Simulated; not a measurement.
**Which method gave which barrier?**

Saddle point of CH10N2Si, closed shell (CH₇NSi ([CH3][NH][SiH3]) + NH₃ → SiNH₅ ([NH2][SiH3]) + CH₅N ([CH3][NH2]); bonds formed: Si1–N8, N2–H7; bonds broken: Si1–N2, H7–N8), PBE0-D4/def2-TZVP structure:

```csv
atom,x (Å),y (Å),z (Å)
Si1,-0.8196,0.8088,0.4150
N2,-0.0548,-0.8040,-0.2469
C3,0.3976,-0.7771,-1.6312
H4,-1.8628,0.8185,-0.7106
H5,-0.1344,2.0824,0.0329
H6,-1.7781,0.7365,1.5612
H7,0.6993,-0.5765,0.6899
N8,0.7151,0.3869,1.6552
H9,-0.6779,-1.5890,-0.0878
H10,-0.4154,-0.4899,-2.3051
H11,0.7911,-1.7482,-1.9381
H12,1.1950,-0.0381,-1.7326
H13,1.4610,1.0693,1.6942
H14,0.4838,0.1204,2.6039
```

Basis: def2-TZVPP, with def2-QZVPP for the basis limit; cores frozen in the correlated methods. Extrapolation: Hartree–Fock as exp(−7.88 √X), correlation as X^−2.97. Four methods, as single points on the PBE0-D4 structures, gave these electronic barriers from the start structure: 73.3, 120.3, 131.7, 203.5 kJ/mol.

Q: The methods were, in alphabetical order, HF, MP2, PBE0-D4, SPW92. Which gave which? (Judge from chemistry; the calculation decides.)

A: Computed: SPW92 73.3; PBE0-D4 120.3; MP2 131.7; HF 203.5 kJ/mol. For comparison, CCSD(T) at an estimated basis limit (MP2 extrapolated from triple and quadruple zeta, plus CCSD(T) − MP2 in triple zeta) gives 138.8 kJ/mol.

The T1 diagnostic stays at or below 0.010.

Labels in which every atom is bracketed show which atoms are joined, not bond orders.

For scale, one of the runs: CCSD(T)/def2-TZVPP, 275 basis functions, launched by `dft run in.yaml --threads 8 --pin off --events-out ev --progress --plain --max-ram 19148MiB`. Hardware: 8 CPU threads of an Intel Xeon Platinum 8488C, shared host. Wall time 56 s; peak host memory 7.5 GiB.
